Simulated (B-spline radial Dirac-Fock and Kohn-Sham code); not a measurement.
# Elastic scattering of 4.77 keV electrons by neutral einsteinium

The computed values come from a radial atomic solver: relativistic (Dirac) partial waves in the static field of the Dirac-Fock atom with Furness-McCarthy exchange, without polarisation or absorption potentials.

| θ (°) | dσ/dΩ (a₀²/sr) | Sherman function |
| --- | --- | --- |
| 0 | 448 | 0.000 |
| 0.5 | 423 | 0.000 |
| 1 | 361 | 0.000 |
| 2 | 216 | 0.000 |
| 4 | 72.8 | 0.000 |
| 8 | 13.5 | 0.001 |
| 12 | 4.08 | 0.002 |
| 16 | 1.84 | -0.001 |
| 24 | 0.621 | -0.019 |
| 32 | 0.283 | -0.014 |
| 45 | 0.114 | 0.081 |
| 60 | 0.0487 | 0.019 |
| 75 | 0.0324 | -0.237 |
| 90 | 0.0345 | -0.048 |
| 105 | 0.0276 | 0.255 |
| 120 | 0.0103 | 0.503 |
| 135 | 0.0137 | -0.387 |
| 150 | 0.0616 | -0.214 |
| 165 | 0.131 | -0.083 |
| 180 | 0.164 | 0.000 |

The total elastic cross section is 5.90 a₀², the first transport cross section 0.566 a₀² and the second, weighted with (3/2) sin²θ, 0.673 a₀². The mean deflection is ⟨1 − cos θ⟩ = 0.0960, and 3.7 % of the collisions scatter beyond 90°.

On this grid of angles the cross section has minima near 75°, 120°.
